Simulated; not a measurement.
All-electron atom: O4+ in [He] 2s1.5 3d0.5 (fractional occupations, a model configuration). Method: scalar-relativistic Kohn-Sham, LDA (Slater exchange, Perdew-Wang correlation), spin-unpolarised, spherical densities, finite nucleus; Fermi nuclear charge, rms radius 2.6991 fm; computed with a radial shooting solver on a logarithmic mesh with Libxc functionals.

Normalised radial functions P(r) = r R(r), r in bohr:

r,2s
0.01363,0.1552
0.01706,0.1887
0.02134,0.2278
0.0267,0.2725
0.0334,0.3221
0.04179,0.3752
0.05186,0.4266
0.06489,0.4755
0.08118,0.5123
0.1016,0.5268
0.1271,0.5059
0.159,0.4354
0.1989,0.3020
0.2468,0.1075
0.3088,-0.1576
0.3863,-0.4634
0.4833,-0.7643
0.6046,-0.9974
0.7564,-1.0990
0.9388,-1.0382
1.175,-0.8289
1.469,-0.5460
1.838,-0.2869
2.3,-0.1148
2.877,-0.0328
3.571,-0.0066
4.468,-0.0008
5.589,0.0000
6.993,0.0000

2s: eigenvalue -106.89 eV, 1 radial node at r = 0.272 bohr, <r> = 0.922 bohr, 90 % of the charge inside 1.42 bohr.

Time and hardware: the run behind this needed 0.04 s on one thread (processor not recorded).
